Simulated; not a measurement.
Reactions of CH7FOSi2, SMILES `OC(F)[SiH2][SiH3]`.

Gas-phase electronic energies from the program, PBE0-D4/def2-TZVP geometries. CCSD(T)/CBS adds triple-zeta CCSD(T) − MP2 to the extrapolated MP2 energy (def2 sets, frozen cores). This one scheme is used for every species. Functionals use def2-TZVPP. For Se outer-core shells are correlated without core-valence functions, which leaves a few kJ/mol of doubt a bond. Scalar relativity is left out up to krypton. One conformer a species, not always the lowest.

```tsv
reaction	CCSD(T)/CBS(def2) (eV)
`OC(F)[SiH2][SiH3]` + H₂S → `OC(F)[SiH2]S` + SiH₄	-0.68
`OC(F)[SiH2][SiH3]` → `O[SiH2][SiH2]CF`	-1.34
`OC(F)[SiH2][SiH3]` → `C[SiH](F)[SiH2]O`	-3.91
`OC(F)[SiH2][SiH3]` + `CC(N)S` → `CC(S)N[SiH3]` + `OC(F)[SiH3]`	-0.55
`OC(F)[SiH2][SiH3]` + `BNC` → `BN(C)[SiH2][SiH3]` + `OCF`	-0.69
`OC(F)[SiH2][SiH3]` + `C[SeH]` → `C[Se]C(O)F` + disilane	?
`OC(F)[SiH2][SiH3]` + H₂ → `FC[SiH2][SiH3]` + H₂O	?
`OC(F)[SiH2][SiH3]` + H₂O → `OC(O)[SiH2][SiH3]` + H–F	?
`OC(F)[SiH2][SiH3]` + `C=C[SiH3]` → `C=C([SiH3])[SiH2][SiH3]` + `OCF`	-0.38
`OC(F)[SiH2][SiH3]` + BH₃ → `B[SiH2]C(O)F` + SiH₄	0.15
```

(1) Fill in the missing values. (Best estimate.)

Largest T1 diagnostic: 0.013, for `BN(C)[SiH2][SiH3]`.

## Answers

(1) Computed: `OC(F)[SiH2][SiH3]` + `C[SeH]` → `C[Se]C(O)F` + disilane: +0.13 eV; `OC(F)[SiH2][SiH3]` + H₂ → `FC[SiH2][SiH3]` + H₂O: -0.79 eV; `OC(F)[SiH2][SiH3]` + H₂O → `OC(O)[SiH2][SiH3]` + H–F: -0.01 eV.

Wall times of runs on species here (2 to 15 atoms): PBE0-D4/def2-TZVPP single point (24 runs), 0.05 to 9.1 s each on 2 to 4 threads, plus one NVIDIA H100 GPU for one of the runs; CCSD(T)/def2-TZVPP single point (24 runs), 0.1 s to 18 min each on 2 to 4 threads, plus one NVIDIA H100 GPU for one of the runs. They ran on various AMD EPYC and Arm Neoverse processors (where recorded). Some hosts and some GPUs were shared, and the program was a development build.
